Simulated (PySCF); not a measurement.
Gas-phase reaction: BrF + CF4 → CF3Br + 2 F

Computed with PySCF (xtb for GFN2) and rigid-rotor harmonic-oscillator thermochemistry at 1 bar. † marks an energy on the PBE0/def2-TZVP geometry and frequencies; other levels use their own. CCSD(T) freezes the core. Open shells (unrestricted): F (multiplicity 2, electronic degeneracy 6); the rest are closed-shell singlets. GFN2 has no spin-polarisation term. Spin-orbit splitting is ignored; it lowers the true energy and changes the entropy of F. B3LYP is the form with VWN-RPA correlation. Br: all electrons, no relativistic terms. CCSD(T) isn't extrapolated to the basis-set limit; its ΔH°(298 K) is 454.1 kJ in def2-SVP and 476.6 kJ in def2-TZVPP. The harmonic model lacks anharmonicity and excited electronic states, which grow with temperature; levels with a mode under 35 cm⁻¹ are left out.

ΔH° and ΔS° at 298 K: B3LYP/def2-TZVP† 493 kJ, 128 J/K; CCSD(T)/def2-SVP† 454 kJ, 128 J/K; CCSD(T)/def2-TZVPP† 477 kJ, 128 J/K; GFN2-xTB 508 kJ, 128 J/K.

Q: With the heat capacities included, give log10 K (1 bar) at 500, 1200, 1400, 1600, 1800 K from B3LYP/def2-TZVP†, CCSD(T)/def2-SVP†, CCSD(T)/def2-TZVPP†, GFN2-xTB.

A: 
| T (K) | B3LYP/def2-TZVP† | CCSD(T)/def2-SVP† | CCSD(T)/def2-TZVPP† | GFN2-xTB |
|---|---|---|---|---|
| 500 | -44.7 | -40.6 | -43.0 | -46.3 |
| 1200 | -14.3 | -12.6 | -13.6 | -15.1 |
| 1400 | -11.2 | -9.8 | -10.6 | -11.9 |
| 1600 | -8.9 | -7.6 | -8.3 | -9.4 |
| 1800 | -7.0 | -5.9 | -6.6 | -7.6 |
